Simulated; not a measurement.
Relaxation of C₂H₆BNS (11 atoms, charge 0, multiplicity 1), to a largest force component of 0.015 eV/Å in at most 40 steps.

Computed with an electronic-structure code, RKS B3LYP/def2-SVP.

```xyz
11
Properties=species:S:1:pos:R:3
B -1.430 -0.174 0.225
C 0.081 0.154 0.047
N 0.938 -0.163 1.148
C 0.773 0.052 -1.281
S 0.478 1.778 -0.726
H -1.937 -0.288 1.286
H -2.165 -0.118 -0.725
H 1.608 -0.901 0.896
H 1.509 0.707 1.466
H 1.766 -0.273 -1.267
H 0.009 -0.228 -2.093
```

Question: Where does it end, and by what steps?

Answer: The forces met the threshold. After 16 steps the energy has fallen by 1.528 eV; H9 moved furthest, 1.40 Å. Joined: B1–S5.

```csv
step,energy less start (eV),largest force component (eV/Å),accepted
0,0.0000,4.248,yes
1,-0.3496,1.316,yes
2,-0.5017,0.560,yes
3,-0.6136,0.474,yes
4,-0.7140,1.252,yes
5,-0.9399,0.784,yes
6,-1.1454,1.027,yes
7,-1.2935,1.090,yes
8,-1.3873,1.413,yes
9,-1.5068,0.566,yes
10,-1.3609,1.128,no
11,-1.5241,0.200,yes
12,-1.5245,0.231,yes
13,-1.5274,0.087,yes
14,-1.5277,0.039,yes
15,-1.5278,0.026,yes
16,-1.5278,0.014,yes
```

```xyz
11
Properties=species:S:1:pos:R:3
B -1.264 0.268 0.162
C 0.236 -0.212 0.060
N 1.096 -0.405 1.054
C 0.681 0.040 -1.323
S -0.213 1.642 -0.981
H -1.639 0.665 1.246
H -2.067 -0.289 -0.555
H 2.102 -0.400 0.910
H 0.766 -0.341 2.012
H 1.762 0.127 -1.512
H 0.170 -0.548 -2.098
```

Time of the run: 29 s on 2 threads of INTEL(R) XEON(R) PLATINUM 8581C CPU @ 2.30GHz (Emerald Rapids) (shared host), peak memory 0.24 GiB.
